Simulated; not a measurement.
Reactions of C3H9BSi (`C=C[SiH2]BC`).

Computed with an electronic-structure code on PBE0-D4/def2-TZVP structures; ΔE is electronic, products minus reactants. CCSD(T)/CBS is the MP2 limit (def2-TZVPP, def2-QZVPP) plus CCSD(T) − MP2 in def2-TZVPP, frozen cores. This one scheme is used for every species. Functionals use def2-TZVPP. B3LYP here is the variant with VWN-RPA as its local correlation; programs differ in this. For Br, Ga outer-core shells are correlated without core-valence functions, which leaves a few kJ/mol of doubt a bond. Scalar relativity is left out up to krypton. Each species was taken in one conformer, which may not be the lowest.

```json
{"reaction": "`C=C[SiH2]BC` + `O[SiH2]S[SiH](O)O` → `CB[SiH2]O` + `C=C[SiH](O)S[SiH2]O`", "PBE-D4 (kcal/mol)": "5.4", "B2PLYP (kcal/mol)": "5.4", "B3LYP-D4 (kcal/mol)": "5.0", "CCSD(T)/CBS(def2) (kcal/mol)": "5.3"}
{"reaction": "`C=C[SiH2]BC` + H₂ → `BC` + `C=C[SiH3]`", "PBE-D4 (kcal/mol)": "-5.9", "B2PLYP (kcal/mol)": "-11.2", "B3LYP-D4 (kcal/mol)": "-9.3", "CCSD(T)/CBS(def2) (kcal/mol)": "-9.1"}
{"reaction": "`C=C[SiH2]BC` → `C=C([SiH3])BC`", "PBE-D4 (kcal/mol)": "-10.0", "B2PLYP (kcal/mol)": "-11.8", "B3LYP-D4 (kcal/mol)": "-11.7", "CCSD(T)/CBS(def2) (kcal/mol)": "-11.5"}
{"reaction": "`C=C[SiH2]BC` + `[SiH3]S` → `CB[SiH3]` + `C=CS[SiH3]`", "PBE-D4 (kcal/mol)": "7.0", "B2PLYP (kcal/mol)": "8.5", "B3LYP-D4 (kcal/mol)": "8.1", "CCSD(T)/CBS(def2) (kcal/mol)": "9.3"}
{"reaction": "`C=C[SiH2]BC` + H–F → `C=C[SiH2]BF` + CH₄", "PBE-D4 (kcal/mol)": "-31.8", "B2PLYP (kcal/mol)": "-34.6", "B3LYP-D4 (kcal/mol)": "-34.0", "CCSD(T)/CBS(def2) (kcal/mol)": "-31.6"}
{"reaction": "`C=C[SiH2]BC` + `[CH3][Ga]([F])[Br]` → `C[BH][Ga]([CH3])[F]` + `C=C[SiH2]Br`", "PBE-D4 (kcal/mol)": "7.3", "B2PLYP (kcal/mol)": "7.2", "B3LYP-D4 (kcal/mol)": "7.2", "CCSD(T)/CBS(def2) (kcal/mol)": "6.1"}
{"reaction": "`C=C[SiH2]BC` + `O[SiH3]` → `C=C[SiH2]O[SiH3]` + `BC`", "PBE-D4 (kcal/mol)": "-25.5", "B2PLYP (kcal/mol)": "-32.3", "B3LYP-D4 (kcal/mol)": "-32.0", "CCSD(T)/CBS(def2) (kcal/mol)": "-31.4"}
{"reaction": "`C=C[SiH2]BC` + NH₃ → `C=C[SiH2]BN` + CH₄", "PBE-D4 (kcal/mol)": "-35.6", "B2PLYP (kcal/mol)": "-36.4", "B3LYP-D4 (kcal/mol)": "-36.1", "CCSD(T)/CBS(def2) (kcal/mol)": "-34.9"}
{"reaction": "`C=C[SiH2]BC` + `BS` → `BSBC` + `C=C[SiH3]`", "PBE-D4 (kcal/mol)": "-20.0", "B2PLYP (kcal/mol)": "-22.7", "B3LYP-D4 (kcal/mol)": "-21.5", "CCSD(T)/CBS(def2) (kcal/mol)": "-22.2"}
{"reaction": "`C=C[SiH2]BC` + `NBF` → `C=C[SiH2]BF` + `CBN`", "PBE-D4 (kcal/mol)": "0.4", "B2PLYP (kcal/mol)": "0.4", "B3LYP-D4 (kcal/mol)": "0.7", "CCSD(T)/CBS(def2) (kcal/mol)": "0.6"}
```

Largest T1 diagnostic: 0.015, for `BS`.

Wall-clock times of runs on species here (2 to 15 atoms): PBE-D4/def2-TZVPP single point (25 runs), 0.1 to 8 s each on 2 to 4 threads, plus one NVIDIA H100 GPU for 2 of the runs; B3LYP-D4/def2-TZVPP single point (25 runs), 0.1 to 17 s each on 2 to 4 threads, plus one NVIDIA H100 GPU for 2 of the runs; MP2/def2-QZVPP single point (18 runs), 4.3 to 55 s each on 2 to 4 threads, plus one NVIDIA H100 GPU for 2 of the runs; PBE0-D4/def2-TZVP vibrational analysis (20 runs), 0.15 s to 3.9 min each on 2 to 4 threads. They ran on various AMD EPYC, Arm Neoverse and Intel Xeon processors (where recorded). Some hosts and some GPUs were shared, and the program was a development build.
